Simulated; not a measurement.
`NC#C[SiH3]` + `O[AsH2]` → `[SiH3]O[AsH2]` + `C#CN` at 600 K and 1 bar (ligand exchange at the Si–C bond).

Program: an electronic-structure code. Geometries: PBE0-D4/def2-TZVP. ΔE: electronic, gas phase. CBS: MP2 limit from def2 TZ/QZ plus the TZ coupled-cluster correction, frozen cores. This one scheme is used for every species. For As outer-core shells are correlated without core-valence functions, which leaves a few kJ/mol of doubt a bond. Scalar relativity is left out up to krypton. Each species was taken in one conformer, which may not be the lowest.

```tsv
species	CCSD(T)/CBS energy (Eh)	H − E (kJ/mol)	S (J/(mol·K))
`NC#C[SiH3]`	-422.82576	214.0	411.9
`O[AsH2]`	-2311.97217	108.4	309.7
`[SiH3]O[AsH2]`	-2602.28728	168.1	410.7
`C#CN`	-132.52893	151.8	303.8
```

H − E and S are ideal-gas, rigid-rotor, harmonic terms from PBE0-D4/def2-TZVP, for one conformer and one mirror image of each species. 1 Eh = 2625.50 kJ/mol, R = 8.31446 J/(mol·K).

**Question.** By hand: ΔE, ΔH, ΔS and ΔG.

**Answer.** ΔE = (-2602.28728) + (-132.52893) − (-422.82576) − (-2311.97217) = -0.01828 Eh = -48.0 kJ/mol. Δ(H − E) = 168.1 + 151.8 − 214.0 − 108.4 = -2.5, so ΔH = -50.5 kJ/mol. ΔS = 410.7 + 303.8 − 411.9 − 309.7 = -7.1 J/(mol·K). ΔG = -50.5 − 600 × (-7.1)/1000 = -46.2 kJ/mol.

**Question.** By hand: the equilibrium constant, and the temperature at which ΔG would vanish if ΔH and ΔS stayed fixed.

**Answer.** log₁₀ K = −ΔG/(RT ln 10) = 4.0. ΔG = 0 at ΔH/ΔS = 7113 K, far beyond where these terms or the molecules hold.

The number of gas molecules stays the same, so ΔS is small and ΔH decides. A doubt of 5 kJ/mol in ΔE shifts log₁₀ K by 0.4 here. Other conformers and mirror images would add mixing entropy, several J/(mol·K) or more a flexible species. Modes under 60 cm⁻¹, often nearly free rotors, make the harmonic entropy too high. These are equilibria of isolated gas molecules and say nothing of rates. Largest T1 diagnostic: 0.013 (customary marks: 0.02 for closed shells, 0.045 for open ones).

Wall-clock times of runs on species here (5 to 9 atoms): PBE0-D4/def2-TZVP relaxation (4 runs), 4.1 s to 1.7 min each; PBE0-D4/def2-TZVP vibrational analysis (4 runs), 15 s to 2.1 min each. They ran on 2 threads of Arm Neoverse V1 (where recorded). Some hosts were shared with other jobs. The program was a development build.
